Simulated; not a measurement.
Consider the hydrogenolysis of the Si–Cl bond: `C[Si](F)(Cl)C#N` + H₂ → `C[SiH](F)C#N` + HCl.

Gas-phase electronic energies from the program, PBE0-D4/def2-TZVP geometries. CCSD(T)/CBS is the MP2 limit (def2-TZVPP, def2-QZVPP) plus CCSD(T) − MP2 in def2-TZVPP, frozen cores. This one scheme is used for every species. Functionals use def2-TZVPP. B3LYP here is the variant with VWN-RPA as its local correlation; programs differ in this.

`C[Si](F)(Cl)C#N`:

```xyz
9

C     0.305    1.033   -0.677
Si   -0.538   -0.216    0.367
F    -0.990    0.403    1.752
Cl   -2.161   -1.022   -0.539
C     0.601   -1.609    0.777
N     1.346   -2.458    0.997
H     1.173    1.438   -0.152
H     0.642    0.579   -1.611
H    -0.378    1.852   -0.914
```

H₂:

```xyz
2

H     0.139   -0.306   -0.161
H    -0.139    0.306    0.161
```

`C[SiH](F)C#N`:

Cartesian coordinates in Å:
```
C -1.148 -0.486 -0.137
Si 0.290 0.665 -0.129
F 0.061 1.855 0.903
C 1.796 -0.247 0.451
N 2.719 -0.850 0.784
H -2.052 0.032 -0.465
H -0.959 -1.317 -0.821
H -1.322 -0.896 0.861
H 0.614 1.244 -1.447
```

HCl:

Cartesian coordinates in Å:
```
Cl 0.163 0.500 -0.363
H -0.163 -0.500 0.363
```

```csv
level,ΔE (eV)
PBE-D4,0.89
revPBE-D4,0.94
BHLYP-D4,0.85
BLYP,0.76
PBE0,0.81
B3LYP,0.76
BHLYP,0.75
SCS-MP2/def2-TZVPP,0.85
```

**Question.** What does CCSD(T)/CBS give? (Estimate.)

**Answer.** The calculation gave: +0.86 eV. The listed levels differ from it by 0.03, 0.08, -0.01, -0.10, -0.05, -0.10, -0.11, -0.01 eV.

Largest T1 diagnostic among the species: 0.012.

In def2-TZVPP, CCSD(T) changes the Hartree–Fock value by +0.14 eV (the triples alone add +0.05 eV) and MP2 changes it by +0.25 eV. The D4 term adds +0.11 eV with B3LYP and +0.06 eV with PBE0; it sums over pairs of atoms, weighted by their polarisabilities, and B3LYP, whose exchange is more repulsive, gets the larger term.

CCSD(T)/CBS has its own doubt, a few kJ/mol and more with outer-core shells, so smaller differences from it don't rank the levels.

Wall times of runs on species here (2 to 9 atoms): CCSD(T)/def2-QZVPP single point (2 runs), 0.15 to 0.95 s each on 2 threads; PBE0-D4/def2-TZVPP single point (4 runs), 0.05 to 5.5 s each on 2 threads; CCSD(T)/def2-TZVPP single point (4 runs), 0.1 to 74 s each on 2 threads, plus one NVIDIA H100 GPU for one of the runs; PBE0-D4/def2-TZVP vibrational analysis (4 runs), 0.15 s to 3.3 min each on 2 threads, plus one NVIDIA H100 GPU for one of the runs. The processor was AMD EPYC 7R13 (where recorded). Some hosts and some GPUs were shared with other jobs. The program was a development build.
